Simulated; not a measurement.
Input:

```yaml
crystal:
  periodic: [false, false, false]
  atoms:
    - { symbol: B, position_ang: [-0.175134, -0.274293, 0.335564] }
    - { symbol: H, position_ang: [-1.26144, 0.461675, 0.842934] }
    - { symbol: H, position_ang: [0.760394, 0.312112, 0.815784] }
    - { symbol: Cl, position_ang: [-0.373454, -0.19041, -1.477151] }
    - { symbol: "N", position_ang: [-0.473978, -1.625908, 1.022703] }
    - { symbol: H, position_ang: [-1.064009, -2.245488, 0.461158] }
    - { symbol: C, position_ang: [0.573771, -2.330164, 1.761344] }
    - { symbol: H, position_ang: [0.142293, -3.150507, 2.359301] }
    - { symbol: H, position_ang: [1.35004, -2.749191, 1.090983] }
    - { symbol: H, position_ang: [1.06404, -1.625594, 2.450429] }
    - { symbol: H, position_ang: [-1.237523, -0.423034, 1.266251] }
basis:
  gaussian: { orbitals: "6-31G*" }
hamiltonian:
  xc: pbe
  dispersion: d4
phonons: {}
```

Command:

```bash
$ dft run input.yaml --threads 1 --pin off --max-ram 2048MiB --backend cpu --events-out ev --progress --plain --runs-dir out
```

Hardware: 1 thread of Arm Neoverse V1, on a shared host.

Task: Roughly how long does this run take, and how much memory?

Result: 110 s, with a peak of 0.11 GiB, for 0 ionic steps.
